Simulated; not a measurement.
AlBr$_{3}$, charge +1, doublet, at a GFN2-xTB geometry (such geometries of metal compounds can be far from the true shape) (a state made from the parent by changing its charge; the spin is typed, not shown lowest), with bond 2-1 at 1.5 times its length.

Input for the program:
Input:
```yaml
crystal:
  periodic: [false, false, false]
  atoms:
    - {symbol: Al, position_ang: [0.00000000, -0.00000000, 0.00000000]}
    - {symbol: Br, position_ang: [-2.72344377, -2.02683352, -0.15817737]}
    - {symbol: Br, position_ang: [-0.01559147, 2.00311850, -1.05863327]}
    - {symbol: Br, position_ang: [1.83122065, -0.65189615, 1.16408485]}
basis:
  gaussian:
    orbitals: STO-3G
hamiltonian:
  xc: pbe0
total_charge: 1
magnetization: {spin_polarized: true, initial_magnetization: 1}
scf: {lower_state_search: standard}
```

**Question.** What does this run give for the <S^2>, total energy, number of basis functions?

**Answer.** 
The <S^2> is 0.753. The total energy is -7876.5954 Eh and the number of basis functions is 63.

**Question.** Roughly what does it cost on one core?

**Answer.** around 11 core-seconds (rough).
